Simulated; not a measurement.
All-electron atom: Pu14+ in [Xe] 4f14 5d10 6s1 6p(1/2: 1, 3/2: 0) (not the ground configuration). All-electron calculation, Dirac Kohn-Sham, BLYP, spin-unpolarised, spherical densities, finite nucleus; Fermi nuclear charge, rms radius 5.8948 fm. Program: a radial shooting solver on a logarithmic mesh with Libxc functionals.

Spin-orbit splittings of the eigenvalues, e(l+1/2) - e(l-1/2), with zeta = 2 splitting/(2l+1) and mean radii in bohr:

shell  occ.  splitting (eV)  zeta (eV)  <r> j=l-1/2  <r> j=l+1/2
2p        6            4262       2841      0.04413      0.05463
3p        6           987.6      658.4       0.1336       0.1525
3d       10           198.0      79.21       0.1313       0.1368
4p        6           260.9      173.9       0.3067       0.3436
4d       10           47.74      19.09       0.3392       0.3501
4f       14           12.72      3.634       0.3367       0.3420
5p        6           65.81      43.87       0.6550       0.7274
5d       10           10.47      4.190       0.7909       0.8130
6p        1           19.29      12.86        1.287        1.400

Timing: the run behind this took 0.13 s of wall time on one thread (processor not recorded).
